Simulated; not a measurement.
C2H5GeNO can be A, `C=[N][GeH]1[CH2][O]1`, or B, `[OH][GeH2][C]1=CN1`.

Calculated with an electronic-structure code (gas phase, PBE0-D4/def2-TZVP geometries, no zero-point term in ΔE). CBS: MP2 limit from def2 TZ/QZ plus the TZ coupled-cluster correction, frozen cores. DFT in def2-TZVPP. B3LYP here is the variant with VWN-RPA as its local correlation; programs differ in this. For Ge outer-core shells are correlated without core-valence functions, which leaves a few kJ/mol of doubt a bond. Scalar relativity is left out up to krypton. One conformer a species, not always the lowest.

A:

Z-matrix (Å, degrees):
```
Ge
N 1 1.844
O 1 1.832 2 113.6
C 1 1.896 2 121.7 3 50.6
H 1 1.522 2 112.6 3 -132.5
C 2 1.262 1 118.4 3 -2.2
H 4 1.090 1 120.8 2 161.8
H 4 1.091 1 118.5 2 13.3
H 6 1.096 2 118.9 1 -179.0
H 6 1.098 2 124.8 1 1.3
```

B:

Z-matrix (Å, degrees):
```
Ge
C 1 1.911
O 1 1.779 2 109.0
H 1 1.538 2 108.6 3 119.4
H 1 1.529 2 110.1 3 -115.3
N 2 1.549 1 137.4 3 -67.2
C 2 1.278 1 159.7 3 137.6
H 3 0.960 1 112.5 2 75.0
H 6 1.024 2 107.2 1 90.3
H 7 1.076 2 153.6 1 -9.6
```

(1) Which isomer does CCSD(T)/CBS put lower? Give the gap. (Estimate.)

(2) Give E(B) − E(A) in kJ/mol with CCSD/def2-TZVPP, PBE-D4, B3LYP, PBE0-D4, CCSD(T)/def2-TZVPP, ωB97M-V, B2PLYP. (Best estimate.)

Largest T1 diagnostic: 0.015.

Results:

(1) The calculation gave: A, by 108.6 kJ/mol.

(2) Computed: CCSD/def2-TZVPP 105.4, PBE-D4 116.8, B3LYP 114.5, PBE0-D4 109.8, CCSD(T)/def2-TZVPP 108.0, ωB97M-V 107.4, B2PLYP 112.8. None reverses the order clearly.

From PBE to PBE0 (25 % exact exchange), in def2-TZVPP and without D4, E(B) − E(A) moves by −6.8 kJ/mol.

Wall times of runs on species here (10 atoms): PBE-D4/def2-TZVPP single point (2 runs), 1.6 to 2.5 s each; PBE0-D4/def2-TZVPP single point (2 runs), 2 to 3.1 s each; wB97M-V/def2-TZVPP single point (2 runs), 6.5 to 12 s each; PBE0-D4/def2-TZVP relaxation (2 runs), 28 to 46 s each; CCSD(T)/def2-TZVPP single point (2 runs), 1.8 to 3.6 min each. They ran on 4 threads of Arm Neoverse V1 or Intel Xeon Platinum 8488C. The hosts were shared, and the program was a development build.
